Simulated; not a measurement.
The structure below was handed to an optimiser as a first guess. C2H8OSi, drawn as OCC[SiH3].

```xyz
12

C      0.9990     0.7723    -0.0709
C     -0.0700    -0.0798    -0.7573
Si    -1.4676    -0.5172     0.4155
O      1.6287     0.0555     0.9573
H      1.7509     1.1015    -0.8235
H      0.5342     1.6862     0.3569
H     -0.4970     0.4866    -1.6115
H      0.3830    -1.0157    -1.1476
H     -0.9391    -1.3017     1.5414
H     -2.0858     0.7166     0.9231
H     -2.4755    -1.3111    -0.3024
H      2.2392    -0.5932     0.5189
```
Charge 0, spin multiplicity 1.

Task: What does the optimisation end at, by PBE0/def2-TZVP, restricted as run?

Result: After 12 energy evaluations the energy has fallen by 2.52 kcal/mol and the intended bonds are there. The end point (C1): minimum.

Final geometry:
Distances (Å): C1–C2 1.521, C1–O4 1.414, C1–H5 1.099, C1–H6 1.093, C2–Si3 1.885, C2–H7 1.096, C2–H8 1.097, Si3–H9 1.486, Si3–H10 1.487, Si3–H11 1.489, O4–H12 0.961; angles (°): C2–C1–O4 112.9, C2–C1–H5 110.6, C2–C1–H6 109.9, O4–C1–H5 110.7, O4–C1–H6 105.3, H5–C1–H6 107.1, C1–C2–Si3 113.2, C1–C2–H7 109.6, C1–C2–H8 110.5, Si3–C2–H7 108.7, Si3–C2–H8 108.7, H7–C2–H8 106.0, C2–Si3–H9 112.0, C2–Si3–H10 110.2, C2–Si3–H11 109.1, H9–Si3–H10 109.1, H9–Si3–H11 107.7, H10–Si3–H11 108.5, C1–O4–H12 108.5.

Another start of this set ends 53.6 kcal/mol lower at this level (C[SiH](C)O; Cs). Bonds are judged by distance (1.2 times the sum of covalent radii, 1.32 for bridging hydrogen, 1.5 where pieces are held stiffly; atoms across a flat four-ring of two O, N, S or halogen bridges, and doubly bridged s-block atoms, are not joined).
